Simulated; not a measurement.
Saddle point of CH$_{8}$F$_{2}$OSi$_{2}$, closed shell (CH₆F₂Si₂ ([CH3][Si]([F])([F])[SiH3]) + H₂O → CH₄F₂OSi ([CH3][Si]([OH])([F])[F]) + SiH₄; bonds formed: Si1–O7, Si2–H6; bonds broken: Si1–Si2, H6–O7), PBE0-D4/def2-TZVP structure:

```tsv
atom	x (Å)	y (Å)	z (Å)
Si1	-0.9689	0.0774	-0.4306
Si2	1.2260	-1.2280	0.7253
F3	-1.3322	-1.2991	-1.1305
F4	-2.3209	0.9170	-0.7355
C5	0.2883	1.1955	-1.1991
H6	-0.4572	-0.3033	1.5717
O7	-1.4178	0.0591	1.3155
H8	2.3797	-0.3343	1.0703
H9	1.2869	-2.3671	1.6973
H10	1.5747	-1.8202	-0.6028
H11	-0.1542	1.7021	-2.0611
H12	1.1825	0.6554	-1.5082
H13	0.5900	1.9551	-0.4726
H14	-1.8770	0.7905	1.7603
```

Energies are electronic, without zero-point energy. Barriers and step energies count from the start structure reached by relaxing down the imaginary mode; all methods use the PBE0-D4 structures, on which another method's saddle can fall below an end. Basis: def2-TZVPP, with def2-QZVPP for the basis limit; cores frozen in the correlated methods. B3LYP uses VWN-RPA correlation. Extrapolation: Hartree–Fock as exp(−7.88 √X), correlation as X^−2.97.

```csv
method,barrier (eV),step energy (eV)
SPW92,1.047,-1.076
PBE-D4,?,-1.050
BLYP-D4,1.617,-1.205
r2SCAN-D4,?,-1.279
B97M-V,1.615,-1.308
PBE0-D4,1.562,-1.155
B3LYP-D4,1.707,-1.279
r2SCAN0-D4,1.589,-1.322
BHLYP-D4,1.869,-1.387
CAM-B3LYP-D4,1.732,-1.353
wB97X-V,?,-1.279
wB97M-V,1.608,-1.334
B2PLYP,1.760,-1.352
PBE-QIDH,1.670,-1.296
RPA on PBE,1.761,-1.337
HF,2.328,-1.615
MP2,1.702,-1.387
CCSD,1.849,-1.375
CCSD(T),1.741,-1.335
```

(1) Fill in the withheld barriers. (To be estimated.)

The T1 diagnostic stays at or below 0.013.

Answers

(1) By the calculation: r2SCAN-D4 1.500; PBE-D4 1.432; wB97X-V 1.742 eV. Each is the energy of the saddle less that of the start structure, by the same method.

For comparison, the barrier by CCSD(T) at an estimated basis limit (MP2 extrapolated from triple and quadruple zeta, plus CCSD(T) − MP2 in triple zeta) is 1.745 eV.

Labels in which every atom is bracketed show which atoms are joined, not bond orders.

For scale, one of the runs: CCSD(T)/def2-TZVPP, 320 basis functions, launched by `dft run in.yaml --threads 4 --pin off --events-out ev --progress --plain --max-ram 41984MiB --backend cuda --devices 0, --max-vram 37GiB`. The run took 4.5 s on 4 CPU threads of an AMD EPYC 7R13 and a share of one NVIDIA H100 (shared host), with 0.86 GiB of host memory at its peak.
